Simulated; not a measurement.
Question: Successive ionisation energies (eV) of one element, from differences of total energies of ions in their ground configurations, starting at charge 66: 7631.8, 7804.6, 8277.5, 8426.0, 8574.8, 8723.9, 9643.6, 9807.7, 10163.8, 10310.6, 21820, 22218, 22618, 23018, 26430, 26904, 27594, 27952, 111463, 112919. Calculated with a radial shooting solver on a logarithmic mesh with Libxc functionals: Dirac Kohn-Sham, BLYP, spin-unpolarised, spherical densities, finite nucleus; open shells fill j = l - 1/2 first; Fermi nuclear charge, rms radius 5.6915 fm. Which element is it?

Answer: Radon (Z = 86). The first species listed is Rn66+ in [Ar] 3d2, the last Rn85+ in 1s1.

Time and hardware: 20 timed runs behind this took 0.01 to 0.06 s of wall time each (median 0.04 s), on one thread (processor not recorded).
